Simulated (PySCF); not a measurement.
**Computed structure and properties of [Ra(H2O)2]2+**

System: [Ra(H2O)2]2+ (singlet); start: template (D2d). Method: PySCF 2.14.0, RKS PBE0, Ra CRENBL with ECP78, O def2-SVP, H def2-SVP; non-relativistic Hamiltonian with scalar-relativistic core potentials where named; density fitting; no spin-orbit coupling.

Input of the relaxation:

```python
mol = gto.M(atom='''
Ra     0.00000     0.00000    -0.00000
O     -0.00000     0.00000     2.83000
H      0.54450     0.54450     3.42000
H     -0.54450    -0.54450     3.42000
O      0.00000    -0.00000    -2.83000
H      0.54450    -0.54450    -3.42000
H     -0.54450     0.54450    -3.42000''',
    basis={'Ra': 'CRENBL', 'O': 'def2-SVP', 'H': 'def2-SVP'},
    ecp={'Ra': 'CRENBL'},
    charge=2, spin=0)
mf = dft.RKS(mol, xc='PBE0')
mf.grids.atom_grid = (50, 194)
mf = mf.density_fit()  # fitting sets: Ra AutoAux, O def2-universal-JKFIT, H def2-universal-JKFIT
mf.conv_tol = 1e-08; mf.max_cycle = 55
mf.kernel(dm0)  # dm0: converged density of the start geometry
# quasi-Newton relaxation in Cartesian coordinates to a largest gradient under 0.00045 Eh/bohr, steps kept in the point group
```

Run from Python with OMP_NUM_THREADS=2; the lines above give its settings. Where DIIS fails, smearing, a level shift and second-order steps follow.
It took 14 s on 2 threads of AMD EPYC 7R43 64-Core Processor (Zen 3), on a shared host, from the converged density of the start.

Course of the relaxation:

| step | energy above end (eV) | largest force component within the symmetry (eV/Å) |
| --- | --- | --- |
| 0 | 0.0387 | 0.584 |
| 1 | 0.0210 | 0.300 |
| 2 | 0.0075 | 0.118 |
| 3 | 0.0027 | 0.128 |
| 4 | 0.0002 | 0.054 |
| 5 | 0.0000 | 0.007 |
| 6 | 0.0000 | 0.000 |

Relaxed geometry (D2d):

```xyz
7

Ra    0.0000    0.0000    0.0000
O     0.0000    0.0000    2.7361
H     0.5371    0.5371    3.3423
H    -0.5371   -0.5371    3.3423
O     0.0000    0.0000   -2.7361
H     0.5371   -0.5371   -3.3423
H    -0.5371    0.5371   -3.3423
```

```json
{"contact": "Ra1–O2 (H2O)", "Å": "2.736"}
{"contact": "Ra1–O5 (H2O)", "Å": "2.736"}
```

On the finer grid (75, 302):

* HOMO: -18.36 eV
* LUMO: -9.88 eV
* Dipole about the centre of mass: 0.00 D
* Set of Mulliken populations of Ra1 outside the core potential: s 2.05, p 6.06, d 0.18
* D3(BJ) dispersion energy (not in the energies): -0.072 eV

```json
{"atom": "Ra1", "Mulliken (e)": "1.71", "Löwdin (e)": "1.61", "spin (e)": "0.00"}
{"atom": "O2", "Mulliken (e)": "-0.37", "Löwdin (e)": "-0.10", "spin (e)": "0.00"}
{"atom": "H3", "Mulliken (e)": "0.26", "Löwdin (e)": "0.15", "spin (e)": "0.00"}
{"atom": "H4", "Mulliken (e)": "0.26", "Löwdin (e)": "0.15", "spin (e)": "0.00"}
{"atom": "O5", "Mulliken (e)": "-0.37", "Löwdin (e)": "-0.10", "spin (e)": "0.00"}
{"atom": "H6", "Mulliken (e)": "0.26", "Löwdin (e)": "0.15", "spin (e)": "0.00"}
{"atom": "H7", "Mulliken (e)": "0.26", "Löwdin (e)": "0.15", "spin (e)": "0.00"}
```

On the grid (50, 194), as all that follows. Harmonic modes: 2 unstable but soft, so probably a saddle point, though modes this soft are near the noise (counted below −25 cm⁻¹); lowest -35 cm⁻¹ (negative: unstable), highest 3840 cm⁻¹, zero-point energy 1.320 eV.

Taking off one H2O (charge 0, singlet; the rest: singlet) in vacuum, both parts rigid, costs 1.72 eV; the small basis without counterpoise inflates it. Parting with an electron moved from the ligand to the metal can be far cheaper, even downhill.

Rigid scan of H2O along the line from its metal:

(distance to O2 (Å), energy (eV)): (2.44, 0.279), (2.54, 0.107), (2.64, 0.023), (2.74, 0.000), (2.84, 0.017), (2.94, 0.061), (3.14, 0.189)

One start shape was tried, so this needn't be the lowest isomer.
